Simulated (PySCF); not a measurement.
**Cf (californium, neutral) across methods**

[Rn] 5f10 6d2, one real determinant (an excited configuration). All numbers are calculated (PySCF 2.14, the spin-free X2C one-electron Hamiltonian (Gaussian nucleus), in cc-pVDZ-X2C).

```tsv
method	E (hartree)	mean ε 5f α (eV)	mean ε 5f β (eV)	mean ε 6d α (eV)	Σ⟨r²⟩ (bohr²)	⟨S²⟩
PBE0	-32944.65	-5.485	-3.304	-1.388	86.43	12.003
r2SCAN	-32944.46	-3.576	-1.680	-0.890	86.32	12.008
LDA	-32926.68	-3.670	-1.625	-0.840	86.74	12.001
UHF	-32935.23362	-10.785	-7.690	-2.761	86.37	12.008
```

Q: Estimate the same row for PBE.

A: E (hartree) = -32945.73; mean ε 5f α (eV) = -3.540; mean ε 5f β (eV) = -1.629; mean ε 6d α (eV) = -0.814; Σ⟨r²⟩ (bohr²) = 87.21; ⟨S²⟩ = 12.002.

⟨L²⟩ = 46.57 against 90 for a pure M term, so this real determinant mixes terms. Spin-orbit coupling, absent here, splits the open shell strongly.
